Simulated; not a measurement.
The same atomization along the group B, Al, Ga.

Isolated molecules relaxed with PBE0-D4/def2-TZVP; ΔE leaves out vibrations. CCSD(T)/CBS adds triple-zeta CCSD(T) − MP2 to the extrapolated MP2 energy (def2 sets, frozen cores). This one scheme is used for every species, atoms too. For atomizations the MP2-based limit and the directly extrapolated one differ by several kJ/mol either way, and by 10 to 25 for some Ge, Se and Sn compounds, so smaller differences from it don't rank the levels. DFT in def2-TZVPP. Open shells (•) are unrestricted, without spin–orbit coupling. Spin–orbit coupling would lower the free atoms: a little for Al, B, C, S, Si; clearly for Ga. Bonds to Ga are less sure, by a few kJ/mol each and by 10 to 20 or more in all where they break to atoms, as the def2 sets lack core-valence functions. Scalar relativity is left out up to krypton. Each species was taken in one conformer, which may not be the lowest.

```
                                            reaction  ωB97M-V (eV)  r2SCAN-D4 (eV)  MP2/CBS(def2) (eV)  CCSD(T)/CBS(def2) (eV)
           `CB([SiH3])S` → B• + C• + 7 H• + S• + Si•         38.77           38.85               38.64                   38.52
`[CH3][Al]([SiH3])[SH]` → Al• + C• + 7 H• + S• + Si•         36.12           36.18               36.04                   36.10
`[CH3][Ga]([SiH3])[SH]` → Ga• + C• + 7 H• + S• + Si•         35.24           35.38               35.33                   35.36
```

Largest T1 diagnostic: 0.018, for Al•.

Wall times of runs on species here (11 atoms): PBE0-D4/def2-TZVPP single point (3 runs), 3.3 to 4.2 s each; B97M-V/def2-TZVPP single point (2 runs), 11 to 12 s each; PBE0-D4/def2-TZVP relaxation (3 runs), 46 to 48 s each; PBE0-D4/def2-TZVP vibrational analysis (2 runs), 2.5 to 3 min each. They ran on 2 to 4 threads of various AMD EPYC and Arm Neoverse processors. The hosts were shared, and the program was a development build.
